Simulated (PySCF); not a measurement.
**A survey of ²⁹Si NMR shifts**

[PySCF 2.14: NMR shieldings at PBE0/pcSseg-1/GIAO; GFN2-xTB structure; no solvent model; one averaged value for each set of equivalent atoms; one computed conformer; relativity neglected]

Shieldings were converted by a linear fit to measured shifts: ²⁹Si: δ = 279.94 − 0.822σ (rms 8.9 ppm, 72 shifts, 25.8 ppm with the 6 outliers that the fit left out vs TMS, solution or neat liquid). Occasional misses reach two or three times the rms, and more in compound classes unlike the fitted ones.

Question: Give the ²⁹Si shifts of `C=C(Cl)C#C[Si@@H](F)/C=C/C`, `C=C[SiH2][Si@]1([SiH3])[SiH2]CS1`, `C#C[Si@@H]1C=C(COC)[SiH2]O1`, `[SiH3]CC([SiH3])[SiH3]`, `CC(=O)N[Si@H](CC#N)[SiH2]N`, `FC1=CO[SiH2]OCC1`, `CC[C@@H]1CC[C@@H]1N[SiH2]F`.

Answer: 
```tsv
compound	environment	δ (ppm)
C=C(Cl)C#C[Si@@H](F)/C=C/C	silicon bonded to 2 C, F, H	-28.7
[CH2:1]=[CH:2][SiH2:3][Si@:4]1([SiH3:5])[SiH2:6][CH2:7][S:8]1	Si4: silicon bonded to S, 3 Si, in a 4-membered ring	-25.6
[CH2:1]=[CH:2][SiH2:3][Si@:4]1([SiH3:5])[SiH2:6][CH2:7][S:8]1	Si6: silicon bonded to C, Si, 2 H, in a 4-membered ring	-39.3
[CH2:1]=[CH:2][SiH2:3][Si@:4]1([SiH3:5])[SiH2:6][CH2:7][S:8]1	Si3: silicon bonded to C, Si, 2 H	-56.4
[CH2:1]=[CH:2][SiH2:3][Si@:4]1([SiH3:5])[SiH2:6][CH2:7][S:8]1	Si5: silicon bonded to Si, 3 H	-97.7
[CH:1]#[C:2][Si@@H:3]1[CH:4]=[C:5]([CH2:6][O:7][CH3:8])[SiH2:9][O:10]1	Si9: silicon bonded to C, O, 2 H, in a 5-membered ring	-20.5
[CH:1]#[C:2][Si@@H:3]1[CH:4]=[C:5]([CH2:6][O:7][CH3:8])[SiH2:9][O:10]1	Si3: silicon bonded to 2 C, O, H, in a 5-membered ring	-28.4
[SiH3:1][CH2:2][CH:3]([SiH3:4])[SiH3:5]	Si4/5: silicon bonded to C, 3 H (×2)	-60.1
[SiH3:1][CH2:2][CH:3]([SiH3:4])[SiH3:5]	Si1: silicon bonded to C, 3 H	-65.6
[CH3:1][C:2](=[O:3])[NH:4][Si@H:5]([CH2:6][C:7]#[N:8])[SiH2:9][NH2:10]	Si5: silicon bonded to C, N, Si, H	-41.4
[CH3:1][C:2](=[O:3])[NH:4][Si@H:5]([CH2:6][C:7]#[N:8])[SiH2:9][NH2:10]	Si9: silicon bonded to N, Si, 2 H	-52.2
FC1=CO[SiH2]OCC1	silicon bonded to 2 O, 2 H, in a 7-membered ring	-34.3
CC[C@@H]1CC[C@@H]1N[SiH2]F	silicon bonded to F, N, 2 H	-24.2
```

Question: Order these by ²⁹Si shift, lowest first.
A. C=C[C@@]1([SiH3])C[C@@H]1CC
B. CCCC#CC[SiH2]C
C. CO[C@H]1C=C(F)[SiH2]O1

Answer: A (-60.5 ppm, silicon bonded to C, 3 H), B (-41.0 ppm, silicon bonded to 2 C, 2 H), C (-27.3 ppm, silicon bonded to C, O, 2 H, in a 5-membered ring).

Cost: 10 timed runs behind this (PBE0/pcSseg-1 NMR shielding; inputs of 15 to 23 atoms) needed 20 s to 2.7 min of wall time each (median 93 s), on one thread of various Arm Neoverse and Intel Xeon processors. The hosts were shared with other jobs.
